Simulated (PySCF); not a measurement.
ClIMg, singlet, at a GFN2-xTB geometry (such geometries of metal compounds can be far from the true shape) (core potentials on I); PBE0/def2-SVP run with PySCF.

Starting point, a job that works:

Input for PySCF:
```python
from pyscf import gto, scf, dft

mol = gto.M(
    atom='''
Mg    1.027279    0.144117   -0.709919
Cl    2.164604    1.006191   -2.290283
I    -0.926898   -0.355371    0.895355
''',
    basis='def2-svp',
    ecp={'I': 'def2-svp'},
    charge=0,
    spin=0,
    verbose=4,
)

mf = dft.RKS(mol)
mf.xc = 'pbe0'
mf.kernel()
```

It converges to -957.66591 Eh.

Edit:
```diff
 mf = dft.RKS(mol)
-mf.xc = 'pbe0'
+mf = mf.define_xc_('0.25*HF + 0.75*PBE, PBE', xctype='GGA')
 mf.kernel()
```

Q: What does the program do after this edit?

A: The hybrid was given through define_xc_ with an HF term. The run ends without an error, but the exact-exchange term is dropped: -941.53086 Eh against -957.66591 Eh for the correct input.

Edit:
```diff
 mf = dft.RKS(mol)
-mf.xc = 'pbe0'
+mf.xc = '0.25*HF + PBE, PBE'
 mf.kernel()
```

Q: Predict the outcome of the edited job.

A: The exchange weights add up to more than one. The run ends without an error, but with the wrong result: -973.84830 Eh against -957.66591 Eh for the correct input (-16.18 Eh). Signs: functional in use 0.25*HF + PBE, PBE in place of pbe0.
